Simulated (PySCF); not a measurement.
# Atomic charges against the basis set

C₃H₉AlS.
Structure used (PBE0-D3(BJ)/def2-SVP), in Å, numbered top down from 1:
```
atom  x, y, z in Å
C1    -2.4499   -0.1423   -0.1096
C2    -1.6337   -0.3022    1.1565
S3    -0.0463   -1.1883    0.8776
Al4    1.3022    0.4518    0.3673
C5     3.1480    0.0222   -0.0957
H6    -3.4260    0.3185    0.1136
H7    -1.9302    0.5015   -0.8363
H8    -2.6292   -1.1148   -0.5912
H9    -1.4313    0.6734    1.6235
H10   -2.1734   -0.9084    1.8994
H11    0.6793    1.9158    0.4316
H12    3.7262    0.9116   -0.3912
H13    3.1888   -0.7007   -0.9273
H14    3.6676   -0.4480    0.7563
```

PBE0 throughout (PySCF), one geometry, spherical d and f functions. Geometry: PBE0-D3(BJ)/def2-SVP, one conformer, isolated molecule. Atoms taken as equivalent share a column and are averaged. The first 7 of 9 kinds of atom are listed.

Mulliken charges (e):

```json
{"basis": "STO-3G", "functions": "42", "C1": "-0.233", "C2": "-0.221", "S3": "-0.133", "Al4": "+0.715", "C5": "-0.446", "H6/H7/H8": "+0.077", "H9/H10": "+0.076"}
{"basis": "6-31G", "functions": "71", "C1": "-0.475", "C2": "-0.587", "S3": "-0.176", "Al4": "+0.719", "C5": "-0.893", "H6/H7/H8": "+0.181", "H9/H10": "+0.218"}
{"basis": "pcSseg-0", "functions": "71", "C1": "-0.603", "C2": "-0.779", "S3": "-0.324", "Al4": "+1.105", "C5": "-1.245", "H6/H7/H8": "+0.240", "H9/H10": "+0.293"}
{"basis": "6-31G*", "functions": "96", "C1": "-0.518", "C2": "-0.495", "S3": "-0.158", "Al4": "+0.483", "C5": "-0.811", "H6/H7/H8": "+0.188", "H9/H10": "+0.216"}
{"basis": "cc-pVDZ", "functions": "123", "C1": "-0.079", "C2": "-0.180", "S3": "-0.207", "Al4": "+0.356", "C5": "-0.316", "H6/H7/H8": "+0.055", "H9/H10": "+0.079"}
{"basis": "def2-SVP", "functions": "123", "C1": "-0.062", "C2": "-0.178", "S3": "-0.318", "Al4": "+0.614", "C5": "-0.451", "H6/H7/H8": "+0.053", "H9/H10": "+0.085"}
{"basis": "aug-cc-pVDZ", "functions": "204", "C1": "+0.396", "C2": "+0.139", "S3": "-0.028", "Al4": "+0.459", "C5": "+0.239", "H6/H7/H8": "-0.128", "H9/H10": "-0.184"}
{"basis": "6-311+G(2d,p)", "functions": "205", "C1": "-0.659", "C2": "-0.013", "S3": "-0.319", "Al4": "+0.815", "C5": "-0.971", "H6/H7/H8": "+0.153", "H9/H10": "+0.158"}
{"basis": "def2-TZVP", "functions": "221", "C1": "-0.361", "C2": "-0.155", "S3": "-0.255", "Al4": "+0.389", "C5": "-0.609", "H6/H7/H8": "+0.125", "H9/H10": "+0.134"}
{"basis": "IGLO-III", "functions": "283", "C1": "-0.337", "C2": "-0.324", "S3": "-0.311", "Al4": "+0.844", "C5": "-0.688", "H6/H7/H8": "+0.121", "H9/H10": "+0.143"}
{"basis": "cc-pVTZ", "functions": "284", "C1": "-0.283", "C2": "-0.176", "S3": "-0.197", "Al4": "+0.317", "C5": "-0.415", "H6/H7/H8": "+0.105", "H9/H10": "+0.114"}
{"basis": "pcSseg-2", "functions": "320", "C1": "-0.053", "C2": "-0.075", "S3": "-0.335", "Al4": "+0.693", "C5": "-0.432", "H6/H7/H8": "+0.036", "H9/H10": "+0.066"}
```

IAO charges (e):

| basis | functions | C1 | C2 | S3 | Al4 | C5 | H6/H7/H8 | H9/H10 |
| --- | --- | --- | --- | --- | --- | --- | --- | --- |
| STO-3G | 42 | -0.397 | -0.341 | -0.193 | +0.949 | -0.751 | +0.131 | +0.126 |
| 6-31G | 71 | -0.425 | -0.319 | -0.227 | +0.674 | -0.794 | +0.150 | +0.160 |
| pcSseg-0 | 71 | -0.417 | -0.329 | -0.228 | +0.699 | -0.802 | +0.148 | +0.161 |
| 6-31G* | 96 | -0.407 | -0.307 | -0.239 | +0.742 | -0.790 | +0.142 | +0.150 |
| cc-pVDZ | 123 | -0.406 | -0.302 | -0.234 | +0.737 | -0.789 | +0.141 | +0.149 |
| def2-SVP | 123 | -0.395 | -0.299 | -0.232 | +0.749 | -0.784 | +0.138 | +0.146 |
| aug-cc-pVDZ | 204 | -0.417 | -0.306 | -0.243 | +0.751 | -0.804 | +0.145 | +0.152 |
| 6-311+G(2d,p) | 205 | -0.420 | -0.313 | -0.243 | +0.769 | -0.816 | +0.146 | +0.153 |
| def2-TZVP | 221 | -0.419 | -0.315 | -0.242 | +0.775 | -0.817 | +0.146 | +0.153 |
| IGLO-III | 283 | -0.421 | -0.316 | -0.237 | +0.770 | -0.818 | +0.146 | +0.154 |
| cc-pVTZ | 284 | -0.421 | -0.313 | -0.244 | +0.769 | -0.815 | +0.146 | +0.154 |
| pcSseg-2 | 320 | -0.420 | -0.315 | -0.242 | +0.771 | -0.817 | +0.146 | +0.154 |

Hirshfeld charges (e):

| basis | functions | C1 | C2 | S3 | Al4 | C5 | H6/H7/H8 | H9/H10 |
| --- | --- | --- | --- | --- | --- | --- | --- | --- |
| STO-3G | 42 | -0.045 | -0.019 | -0.175 | +0.558 | -0.196 | +0.013 | +0.009 |
| 6-31G | 71 | -0.100 | -0.043 | -0.193 | +0.430 | -0.255 | +0.038 | +0.042 |
| pcSseg-0 | 71 | -0.106 | -0.046 | -0.170 | +0.465 | -0.261 | +0.036 | +0.034 |
| 6-31G* | 96 | -0.099 | -0.042 | -0.195 | +0.429 | -0.256 | +0.038 | +0.044 |
| cc-pVDZ | 123 | -0.112 | -0.055 | -0.161 | +0.449 | -0.266 | +0.039 | +0.041 |
| def2-SVP | 123 | -0.117 | -0.057 | -0.151 | +0.455 | -0.272 | +0.039 | +0.040 |
| aug-cc-pVDZ | 204 | -0.129 | -0.077 | -0.152 | +0.475 | -0.283 | +0.043 | +0.043 |
| 6-311+G(2d,p) | 205 | -0.121 | -0.074 | -0.157 | +0.472 | -0.273 | +0.041 | +0.043 |
| def2-TZVP | 221 | -0.123 | -0.071 | -0.157 | +0.467 | -0.277 | +0.042 | +0.043 |
| IGLO-III | 283 | -0.131 | -0.077 | -0.136 | +0.467 | -0.281 | +0.041 | +0.042 |
| cc-pVTZ | 284 | -0.123 | -0.070 | -0.160 | +0.466 | -0.278 | +0.042 | +0.044 |
| pcSseg-2 | 320 | -0.129 | -0.076 | -0.157 | +0.482 | -0.285 | +0.043 | +0.044 |

ESP-fitted charges (e):

| basis | functions | C1 | C2 | S3 | Al4 | C5 | H6/H7/H8 | H9/H10 |
| --- | --- | --- | --- | --- | --- | --- | --- | --- |
| STO-3G | 42 | -0.342 | +0.129 | -0.385 | +0.871 | -0.667 | +0.090 | +0.013 |
| 6-31G | 71 | -0.301 | +0.137 | -0.554 | +0.834 | -0.682 | +0.091 | +0.054 |
| pcSseg-0 | 71 | -0.341 | +0.143 | -0.581 | +0.992 | -0.829 | +0.101 | +0.052 |
| 6-31G* | 96 | -0.244 | +0.095 | -0.471 | +0.712 | -0.534 | +0.075 | +0.053 |
| cc-pVDZ | 123 | -0.203 | +0.096 | -0.426 | +0.632 | -0.397 | +0.063 | +0.044 |
| def2-SVP | 123 | -0.203 | +0.117 | -0.449 | +0.720 | -0.484 | +0.061 | +0.038 |
| aug-cc-pVDZ | 204 | -0.226 | +0.098 | -0.446 | +0.687 | -0.441 | +0.069 | +0.047 |
| 6-311+G(2d,p) | 205 | -0.221 | +0.090 | -0.442 | +0.691 | -0.456 | +0.068 | +0.048 |
| def2-TZVP | 221 | -0.226 | +0.113 | -0.442 | +0.697 | -0.459 | +0.068 | +0.041 |
| IGLO-III | 283 | -0.196 | +0.059 | -0.414 | +0.666 | -0.412 | +0.062 | +0.052 |
| cc-pVTZ | 284 | -0.235 | +0.114 | -0.444 | +0.689 | -0.448 | +0.070 | +0.041 |
| pcSseg-2 | 320 | -0.221 | +0.120 | -0.474 | +0.760 | -0.516 | +0.066 | +0.041 |

Some averages cover members that differ in this geometry, most widely: H9/H10, Mulliken in aug-cc-pVDZ -0.222 to -0.146; H9/H10, ESP-fitted in IGLO-III +0.015 to +0.088; H9/H10, ESP-fitted in 6-311+G(2d,p) +0.012 to +0.085; H9/H10, ESP-fitted in aug-cc-pVDZ +0.011 to +0.083 e.

Question: Which scheme is steadiest as the basis changes?

Answer: Largest range over the bases for any column: Hirshfeld 0.13 e, IAO 0.27 e, ESP-fitted 0.43 e, Mulliken 1.48 e. Hirshfeld charges move least and Mulliken charges most, counted in e. Without the minimal STO-3G basis the ranges are Hirshfeld 0.06, IAO 0.10, ESP-fitted 0.43, Mulliken 1.48 e.

Question: How much do the charges still move between the two largest bases, cc-pVTZ and pcSseg-2?

Answer: At most, over all atoms: Mulliken 0.376 e, IAO 0.003 e, Hirshfeld 0.016 e, ESP-fitted 0.071 e.

Question: What do the same runs give for the total energy, the frontier levels and the dipole moment?

Answer: 
```
        basis  energy (Eh)  HOMO (eV)  LUMO (eV)  μ (D)
       STO-3G    -751.2893      -3.10       4.46   0.97
        6-31G    -759.8908      -6.98      -1.00   1.53
     pcSseg-0    -758.9927      -7.18      -1.08   1.47
       6-31G*    -759.9550      -6.89      -0.82   1.18
      cc-pVDZ    -759.9964      -6.91      -0.82   0.97
     def2-SVP    -759.7074      -6.93      -0.80   0.96
  aug-cc-pVDZ    -760.0080      -7.01      -0.98   1.05
6-311+G(2d,p)    -760.0469      -7.00      -0.96   1.03
    def2-TZVP    -760.0582      -6.99      -0.88   0.99
     IGLO-III    -760.0601      -6.96      -0.82   0.89
      cc-pVTZ    -760.0640      -6.99      -0.88   1.00
     pcSseg-2    -760.0720      -7.03      -0.96   1.11
```

The dipole is fixed by the density alone, so its range of 0.64 D shows that the density itself changes with the basis, not only its division among atoms.

Cost: 12 timed runs behind this (inputs of 14 atoms) needed 5.4 to 77 s of wall time each (median 25 s), on one thread of Arm Neoverse N1. Of these: PBE0/STO-3G NMR shielding, 5.4 s; PBE0/6-31G NMR shielding, 10 s; PBE0/def2-SVP NMR shielding, 16 s; PBE0/aug-cc-pVDZ NMR shielding, 36 s; PBE0/IGLO-III NMR shielding, 55 s; PBE0/pcSseg-2 NMR shielding, 77 s. Each time covers all that its run computed. The hosts were shared with other jobs.
